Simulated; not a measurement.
# A basis-limit estimate, worked out

An elementary step of CH$_{6}$F$_{2}$OSi, singlet (SiH₂OF₂ ([OH][SiH]([F])[F]) + CH₄ → CH₄F₂Si ([CH3][SiH]([F])[F]) + H₂O; Si–O, H–C broken or loosened, Si–C, O–H formed or tightened). “Start” and “end” are the PBE0-D4/def2-TZVP structures reached by relaxing down either side of its saddle point, with the molecules still in contact.

Program: an electronic-structure code. Basis: def2-TZVPP and def2-QZVPP. Cores are frozen in the correlated methods.

Energies in eV:

| quantity | end | start |
| --- | --- | --- |
| Hartree–Fock, triple zeta (X = 3) | -16445.18729 | -16446.44277 |
| Hartree–Fock, quadruple zeta (X = 4) | -16445.86558 | -16447.13870 |
| MP2 correlation, X = 3 | -28.90523 | -28.72407 |
| MP2 correlation, X = 4 | -31.40383 | -31.20075 |
| CCSD(T) correlation, X = 3 | -30.60843 | -30.41314 |

Task: Work out the step energy at the basis limit: extrapolate Hartree–Fock as E(X) = E∞ + A exp(−7.88 √X) and the MP2 correlation as E(X) = E∞ + B X^−2.97 (the exponents that Neese and Valeev fitted for def2-TZVPP and QZVPP), then add CCSD(T) − MP2 in triple zeta.

Result: Each step is linear, so take the differences first (end − start): Hartree–Fock 1.25548 (X = 3) and 1.27312 (X = 4); MP2 correlation -0.18116 and -0.20308; CCSD(T) correlation -0.19529.
Two points give E∞ = E(4) + w [E(4) − E(3)], with w = 1/(exp(7.88 (2 − √3)) − 1) = 0.1377 for Hartree–Fock and w = 1/((4/3)^2.97 − 1) = 0.7407 for the correlation.
Hartree–Fock: 1.27312 + 0.1377 × 0.01764 = 1.2755 eV.
MP2 correlation: -0.20308 + 0.7407 × (-0.02192) = -0.2193 eV.
CCSD(T) − MP2: -0.19529 − (-0.18116) = -0.0141 eV.
Sum: 1.2755 + (-0.2193) + (-0.0141) = 1.0421 eV, or 24.03 kcal/mol. Plain CCSD(T) in triple zeta gives 1.0602 eV, so the larger basis shifts the result by -0.0181 eV.

The T1 diagnostic stays at or below 0.012.

Labels in which every atom is bracketed show which atoms are joined, not bond orders.

For scale, one of the runs: CCSD(T)/def2-TZVPP, 250 basis functions, launched by `dft run in.yaml --threads 8 --pin off --events-out ev --progress --plain --max-ram 19148MiB`. Hardware: 8 CPU threads of an Intel Xeon 6975P-C, shared host. Wall time 22 s; peak host memory 6 GiB.
